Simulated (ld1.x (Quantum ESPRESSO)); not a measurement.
**What one change does to a pseudopotential (polonium, ultrasoft)**

ld1.x (Quantum ESPRESSO) 7.5 input, shortened:

```
&input
   title='Po', zed=84., rel=2, dft='PBE', iswitch=3,
   config='[Xe] 4f14 5d10 6s2 6p3.5', rel_dist='average'
 /
 &inputp
   pseudotype=3, tm=.true., lloc=-1, rcloc=1.85,
   nlcc=.true.
 /
4
6S  1  0   2.00   0.00  1.50  1.95  0.0
6S  1  0   0.00  -1.10  1.50  1.95  0.0
6P  2  1   3.50   0.00  1.55  2.00  0.0
6P  2  1   0.00   2.80  1.55  2.00  0.0
 &test
   configts(1)='6s2 6p3.5'
 /
```

Open shells are filled in proportion to 2j + 1 (rel_dist='average').

Change: core correction a·sin(br)/r model core inside 1.72 bohr.

Cutoffs: the cutoffs (Ry, on a coarse ladder) from which the occupation-weighted sum of valence levels, in a spherical-Bessel basis at the reference potential, stays within 10 and 1 mRy of its value at 400 Ry; they do not see the model core or the augmentation charge, which bear on the density cutoff. Errors are all-electron minus pseudo energies relative to the spin-unpolarised reference configuration.

Question: Predict the effect on cutoff, ghosts and configuration errors.

Answer: The potential gets neither clearly harder nor softer (12 Ry and 25 Ry → 12 Ry and 25 Ry); both files keep a bound ghost (d); the errors of the 6 common tests hardly move. The default core radius of the base comes out at 1.66 bohr. A wider model core is smoother and lowers the density cutoff, which this test does not measure.

```csv
quantity,base,changed
"cutoff, loose",12 Ry,12 Ry
"cutoff, tight",25 Ry,25 Ry
bound ghosts,d,d
"tests counted (converged, no solver errors)",6 of 7,6 of 7
"error for 6s2 6p4, meV [ΔE -3.77 eV]",-1.3,-1.3
"error for 6s2 6p3, meV [ΔE 5.61 eV]",-2.8,-2.8
"error for 6s2 6p2, meV [ΔE 22.81 eV]",-41,-41
"error for 6s1 6p5, meV [ΔE 7.40 eV]",-13,-12
"error for 6s0 6p6, meV [ΔE 18.87 eV]",-63,-57
"error for 6s2 6p0, meV [ΔE 83.44 eV]",-493,-492
s: phases at 2.20 bohr within 0.05 rad from the reference energy up to (Ry; the scan ends near 5),-0.2,-0.2
p1/2: phases at 2.20 bohr within 0.05 rad from the reference energy up to (Ry; the scan ends near 5),to the end of the scan,to the end of the scan
p3/2: phases at 2.20 bohr within 0.05 rad from the reference energy up to (Ry; the scan ends near 5),0.8,0.8
lowest overlap eigenvalue by channel,"s 0.36, p1/2 0.50, p3/2 0.71","s 0.36, p1/2 0.50, p3/2 0.71"
```

Base: Tests not counted: 6s2 6p1 (solver errors, printed error -1.8 eV). Changed file: Tests not counted: 6s2 6p1 (solver errors, printed error -64.8 eV). These tests converged, but a pseudo level misses the all-electron one widely, so the file describes the atom poorly there or has found another state: 6s2 6p0: empty 6p by 5.0 eV. A true bound ghost makes a file unfit for plane-wave use even where its test errors are small: the radial tests pick states by their node count and pass the ghost by. Where a test does run into it, the solver fails or the error is huge.

The phases are scanned on a grid, which can step over a narrow ghost, so a range of agreement may be shorter than given.

Cost: of two timed runs behind this, the shorter took 2.9 s of wall time and the longer 5.1 s, on one thread (processor not recorded).
